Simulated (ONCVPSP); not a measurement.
**zinc: what ONCVPSP 4.0.1 does with a changed input**

Command:

```bash
oncvpsp.x < Zn.dat > Zn.out
```

Input:

```
# ATOM AND REFERENCE CONFIGURATION
# atsym  z   nc   nv     iexc    psfile
  Zn 30.00    4    3  -102130      upf
#
#   n    l    f
    1    0    2.00
    2    0    2.00
    2    1    6.00
    3    0    2.00
    3    1    6.00
    3    2   10.00
    4    0    0.50
#
# PSEUDOPOTENTIAL AND OPTIMIZATION
# lmax
    1
#
#   l,   rc,      ep,       ncon, nbas, qcut
    0    2.05    0.00    3    7    4.00
    1    1.15    0.00    3    6   11.50
    2    0.80    0.00    3    8   22.00
#
# LOCAL POTENTIAL
# lloc, lpopt,  rc(5),   dvloc0
    4    4    0.65   -1.00
#
# VANDERBILT-KLEINMAN-BYLANDER PROJECTORs
# l, nproj, debl
    0    2    3.20
    1    2    0.60
    2    2    1.30
#
# MODEL CORE CHARGE
# icmod, fcfact, rcfact
    0    0.00    0.00
#
# LOG DERIVATIVE ANALYSIS
# epsh1, epsh2, depsh
   -5.00    5.00    0.04
#
# OUTPUT GRID
# rlmax, drl
    6.00    0.01
#
# TEST CONFIGURATIONS
# ncnf
    4
# nvcnf
#   n    l    f
    3
    3    1    6.00
    3    2   10.00
    4    0    2.00
#
    3
    3    1    6.00
    3    2   10.00
    4    0    1.00
#
    3
    3    1    6.00
    3    2   10.00
    4    0    0.00
#
    3
    3    1    6.00
    3    2    9.00
    4    0    0.00
#
```

Output:

```
ONCVPSP  (Optimized Norm-Conservinng Vanderbilt PSeudopotential)
scalar-relativistic version 4.0.1

Read ERROR, input data file line  21
Program will stop
```

Question: This input was made by a single change from one that runs to its end. What was changed?

Answer: The change: lmax lowered by one with the lists unchanged. The program refuses the input: "Read ERROR, input data file line 21".
